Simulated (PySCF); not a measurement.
## Steps of a relaxation of [WO(CH3)5]−

[WO(CH3)5]− (singlet). PySCF 2.14.0, RKS PBE, W def2-SVP with ECP60, O def2-SVP, C def2-SVP, H def2-SVP; non-relativistic Hamiltonian with scalar-relativistic core potentials where named; density fitting; no spin-orbit coupling. Origin of the start: template. Columns: position (Å) and force (eV/Å). Energies are counted from the last step; some of the 42 steps are shown. Forces carry noise of the integration grid, about 0.01 to 0.03 eV/Å.

Run from Python with OMP_NUM_THREADS=4. Where DIIS fails, smearing, a level shift and second-order steps follow.
It took 8.6 min on 4 threads of Arm Neoverse V1, on a shared host, from the converged density of the start.

```xyz
22
step 0  E = 5.165 eV
W     0.0213    0.0000    0.0187   -12.93    0.16   -9.77
O     1.1554    0.0000    1.0150    17.53    0.03   13.46
C    -0.7496    1.3351    1.3730    -1.77    2.45    0.98
H    -1.4440    2.0058    0.8670    -0.62    0.69    0.20
H    -1.2755    0.7928    2.1587    -0.21    0.14    0.64
H     0.0614    1.9158    1.8126     0.34    0.46    0.28
C    -0.7496   -1.3351    1.3730    -1.83   -2.65    0.97
H    -0.9832   -2.2718    0.8670    -0.35   -0.84    0.18
H    -0.0169   -1.5195    2.1587     0.14   -0.15    0.52
H    -1.6580   -0.9231    1.8126    -0.68   -0.25    0.37
C     1.5629    0.0000   -1.3356     1.26    0.21   -2.43
H     1.1806    0.2660   -2.3211     0.27    0.04   -0.84
H     2.3154    0.7267   -1.0294     0.54    0.46    0.12
H     2.0114   -0.9927   -1.3755     0.39   -0.66   -0.04
C    -0.7496    1.3351   -1.3356    -0.48    2.33   -1.43
H    -0.7889    0.8711   -2.3211    -0.02    0.02   -0.68
H    -1.7551    1.6235   -1.0294    -0.73    0.33    0.03
H    -0.1142    2.2198   -1.3755     0.16    0.89   -0.23
C    -0.7496   -1.3351   -1.3356    -0.12   -2.59   -1.40
H    -0.3281   -1.1371   -2.3211    -0.03   -0.16   -0.76
H    -0.4965   -2.3501   -1.0294    -0.05   -0.90   -0.24
H    -1.8335   -1.2272   -1.3755    -0.81    0.01    0.08
```

```xyz
22
step 14  E = 0.076 eV
W     0.1629   -0.0373    0.0939    -0.07    0.00    0.09
O     1.6344   -0.1224    1.0125    -0.10   -0.02   -0.01
C    -0.8493    1.4155    1.4710     0.07   -0.14   -0.22
H    -1.8572    1.7319    1.1267     0.00   -0.03    0.07
H    -0.9333    1.0102    2.5004     0.01    0.01    0.04
H    -0.2070    2.3199    1.4940    -0.01    0.12    0.09
C    -1.0463   -1.4223    1.3966     0.13    0.12   -0.12
H    -0.9991   -2.4826    1.0649    -0.03    0.03    0.13
H    -0.6735   -1.3524    2.4442    -0.08    0.02   -0.07
H    -2.1140   -1.1037    1.3941     0.03   -0.07    0.00
C     1.5445   -0.0502   -1.6911    -0.18    0.01    0.19
H     1.0737   -0.0827   -2.6910     0.01    0.02   -0.08
H     2.1604    0.8708   -1.6076     0.09    0.02   -0.05
H     2.2053   -0.9349   -1.5677     0.06   -0.04   -0.05
C    -0.5111    1.6801   -1.1949     0.07   -0.07    0.00
H    -0.3473    1.5195   -2.2824     0.01    0.03    0.02
H    -1.6016    1.8295   -1.0304    -0.03    0.04    0.00
H    -0.0135    2.6326   -0.9113    -0.01    0.02   -0.02
C    -0.6428   -1.6280   -1.2690     0.02   -0.06    0.05
H    -0.5571   -1.3784   -2.3480    -0.01   -0.03   -0.01
H    -0.0970   -2.5841   -1.0958    -0.03    0.03   -0.06
H    -1.7150   -1.8310   -1.0384     0.05   -0.02    0.00
```

```xyz
22
step 27  E = 0.016 eV
W     0.1508   -0.0346    0.0620     0.00   -0.02    0.08
O     1.6165   -0.1595    0.9692    -0.02    0.01    0.00
C    -0.8875    1.3844    1.4653     0.02   -0.02   -0.01
H    -1.9738    1.4677    1.2455    -0.05   -0.01   -0.01
H    -0.7927    1.0416    2.5168     0.01   -0.02    0.03
H    -0.4662    2.4104    1.4056     0.01    0.04   -0.01
C    -1.1052   -1.3491    1.3753     0.00   -0.01   -0.01
H    -0.8790   -2.4275    1.2256     0.00    0.00    0.01
H    -0.9547   -1.1106    2.4504    -0.01    0.01   -0.01
H    -2.1876   -1.2122    1.1518     0.00    0.00    0.01
C     1.4449   -0.0809   -1.7819     0.04    0.02   -0.05
H     0.9228   -0.0065   -2.7587     0.04   -0.02    0.03
H     2.1593    0.7724   -1.7071    -0.03   -0.02   -0.01
H     2.0382   -1.0247   -1.7757    -0.01    0.03    0.00
C    -0.3846    1.8025   -1.1201    -0.02    0.01    0.04
H    -0.2285    1.7236   -2.2156    -0.01   -0.02   -0.05
H    -1.4480    2.0816   -0.9406     0.01    0.02    0.01
H     0.2215    2.6635   -0.7634     0.02    0.01   -0.01
C    -0.5834   -1.7359   -1.2172     0.01    0.03   -0.01
H    -0.6055   -1.5008   -2.3040     0.00    0.00    0.01
H     0.1378   -2.5735   -1.0895     0.01   -0.02   -0.01
H    -1.5787   -2.1321   -0.9228    -0.04   -0.01    0.01
```

Task: Where does the relaxation end?

Result: It converges at step 41 in nearly Cs:
```xyz
22
step 41  E = 0
W     0.1396   -0.0289    0.0805
O     1.6035   -0.1330    0.9943
C    -0.9352    1.3702    1.4626
H    -2.0214    1.4151    1.2218
H    -0.8438    1.0435    2.5207
H    -0.5429    2.4082    1.3856
C    -1.0827   -1.3754    1.3892
H    -0.8116   -2.4439    1.2454
H    -0.9483   -1.1267    2.4641
H    -2.1686   -1.2837    1.1617
C     1.4587   -0.0606   -1.7573
H     0.9535    0.0003   -2.7428
H     2.1739    0.7896   -1.6842
H     2.0513   -1.0031   -1.7331
C    -0.3798    1.7982   -1.1245
H    -0.4587    1.5880   -2.2135
H    -1.3099    2.3137   -0.7982
H     0.4486    2.5323   -1.0057
C    -0.5987   -1.7082   -1.2246
H    -0.6359   -1.4345   -2.3021
H     0.1194   -2.5545   -1.1387
H    -1.5947   -2.1066   -0.9302
```

Task: How did the contacts change?

Result: 
| contact | start (Å) | end (Å) |
| --- | --- | --- |
| W1–O2 (O) | 1.510 | 1.729 |
| W1–C3 (CH3) | 2.052 | 2.241 |
| W1–C7 (CH3) | 2.052 | 2.240 |
| W1–C11 (CH3) | 2.052 | 2.262 |
| W1–C15 (CH3) | 2.052 | 2.249 |
| W1–C19 (CH3) | 2.052 | 2.251 |


No frequency check is given that shows the relaxed geometry to be a minimum.
